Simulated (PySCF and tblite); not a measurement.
Values are calculated unless marked as measured or tabulated.
## Conformers and averaged properties: C10H8SSe, numbered as in [SH:1][c:2]1[cH:3][c:4]([SeH:5])[c:6]2[cH:7][cH:8][cH:9][cH:10][cH:11][c:12]1-2

Geometries GFN2-xTB; weights from PBE0-D3(BJ)/6-31G* energies and GFN2-xTB thermal corrections, with symmetry numbers and mirror pairs. Conformers within 2.5 kcal/mol (GFN2-xTB free energy) were kept, 4 at most. GIAO shieldings: PBE0/6-31G*. Shifts are against TMS (¹H), TMS (¹³C), Me2Se (⁷⁷Se) at the same level. (PySCF 2.14, tblite 0.8.)

Torsions listed: H1–S1–C2–C3, C3–C4–Se5–H5. Of a mirror pair one member is shown.

```tsv
conformer	shape	symmetry	E(GFN2) kcal/mol	E(DFT) kcal/mol	G(298.15 K) kcal/mol	weight %	dipole D
1	0°, 148°	C1 (pair)	1.28	0.00	0.00	86.9	1.72
2	0°, 0°	Cs	0.00	0.58	1.12	13.1	0.37
```

Weights (%) against temperature:

| T (K) | 1 | 2 | S(mix) cal/mol/K |
| --- | --- | --- | --- |
| 250 | 89.4 | 10.6 | 1.91 |
| 298.15 | 86.9 | 13.1 | 1.97 |
| 350 | 84.6 | 15.4 | 2.02 |

Averaged shifts at 298.15 K. ¹H: 8.08 (H11, 1H), 7.96 (H7, 1H), 7.77 (H9, 1H), 7.49 (H3, 1H), 7.06 (H8, 1H), 7.05 (H10, 1H), 3.46 (H5, 1H) ppm. ¹³C: 135.4 (C9), 132.6 (C7), 131.7 (C3), 131.7 (C11), 130.5 (C6), 128.1 (C12), 115.8 (C8), 115.6 (C10), 114.2 (C2), 112.2 (C4) ppm. ⁷⁷Se: -37.2 (Se5) ppm.

Coordinates of conformer 1 (Å):

```xyz
20

S     2.948   -2.053    0.205
C     1.263   -1.583    0.030
C     0.185   -2.445   -0.143
C    -0.986   -1.690   -0.229
Se   -2.695   -2.483   -0.508
C    -0.672   -0.324   -0.132
C    -1.551    0.734   -0.214
C    -1.288    2.094   -0.120
C    -0.074    2.732    0.095
C     1.197    2.197    0.256
C     1.584    0.863    0.231
C     0.801   -0.257    0.057
H     2.716   -3.360    0.109
H     0.237   -3.519   -0.198
H    -3.434   -1.497    0.254
H    -2.590    0.463   -0.385
H    -2.147    2.745   -0.226
H    -0.126    3.813    0.141
H     1.993    2.914    0.412
H     2.643    0.667    0.362
```

The minima are those of GFN2-xTB; planar forms about aryl–S or allylic bonds may be saddles in DFT. Spin–orbit effects of the heavy atoms on shieldings are missing. H on N, O and S are left out: they exchange, and hydrogen bonds move them by several ppm. Shifts are unscaled: against experiment ¹³C can be off by 15 ppm or more and ¹H by 0.8 ppm.

Search and properties took 2.5 min on 1 thread of Intel Xeon @ 2.80GHz, shared host (rough), launched as `OMP_NUM_THREADS=1 python ens_run.py task.json out`.
